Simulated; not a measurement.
Computed with an electronic-structure code on PBE0-D4/def2-TZVP structures; ΔE is electronic, products minus reactants. CCSD(T)/CBS adds triple-zeta CCSD(T) − MP2 to the extrapolated MP2 energy (def2 sets, frozen cores). Functionals use def2-TZVPP. B3LYP here is the variant with VWN-RPA as its local correlation; programs differ in this. Scalar relativity is left out up to krypton. Each species was taken in one conformer, which may not be the lowest.

Reaction (redistribution): `CC1=[N+](C)[Zn-]([CH3])[N]1C` + `CB(C)CO` → `[CH3][Zn][CH2]O` + `CC1=[N+](C)[B-](C)(C)N1C`

```
             level  ΔE (kJ/mol)  difference from CCSD(T)/CBS
            PBE-D4         -8.1                        -24.2
         r2SCAN-D4         13.9                         -2.2
           PBE0-D4          3.7                        -12.4
           ωB97X-V         14.9                         -1.2
           ωB97M-V         12.4                         -3.7
            B2PLYP         13.6                         -2.5
               PBE         -4.0                        -20.1
             B3LYP         14.2                         -1.9
    MP2/def2-TZVPP          0.2                        -15.9
SCS-MP2/def2-TZVPP          8.2                         -7.9
   CCSD/def2-TZVPP         19.7                          3.6
CCSD(T)/def2-TZVPP         13.7                         -2.4
    MP2/def2-QZVPP          2.2                        -13.9
SCS-MP2/def2-QZVPP         10.2                         -5.9
      HF/CBS(def2)         62.3                         46.2
     MP2/CBS(def2)          2.6                        -13.5
       CCSD(T)/CBS         16.1                            0
```

Largest T1 diagnostic among the species: 0.014.

In def2-TZVPP, CCSD(T) changes the Hartree–Fock value by −46.5 kJ/mol (the triples alone add −6.0 kJ/mol) and MP2 changes it by −60.0 kJ/mol. The D4 term adds −5.8 kJ/mol with B3LYP and −3.9 kJ/mol with PBE0; it sums over pairs of atoms, weighted by their polarisabilities, and B3LYP, whose exchange is more repulsive, gets the larger term.

CCSD(T)/CBS has its own doubt, a few kJ/mol, so smaller differences from it don't rank the levels.

Wall-clock times of runs on species here (10 to 24 atoms): PBE0-D4/def2-TZVPP single point (4 runs), 3 to 7 s each on 4 threads, plus one NVIDIA H100 GPU for 2 of the runs; wB97X-V/def2-TZVPP single point (4 runs), 4 to 13 s each on 4 threads, plus one NVIDIA H100 GPU for 2 of the runs; wB97M-V/def2-TZVPP single point (4 runs), 6 to 20 s each on 4 threads, plus one NVIDIA H100 GPU for 2 of the runs; CCSD(T)/def2-TZVPP single point (2 runs), 28 s to 6.5 min each on 4 threads, plus one NVIDIA H100 GPU for one of the runs. They ran on various AMD EPYC and Arm Neoverse processors. The hosts and some GPUs were shared, so the times are rough. The program was a development build.
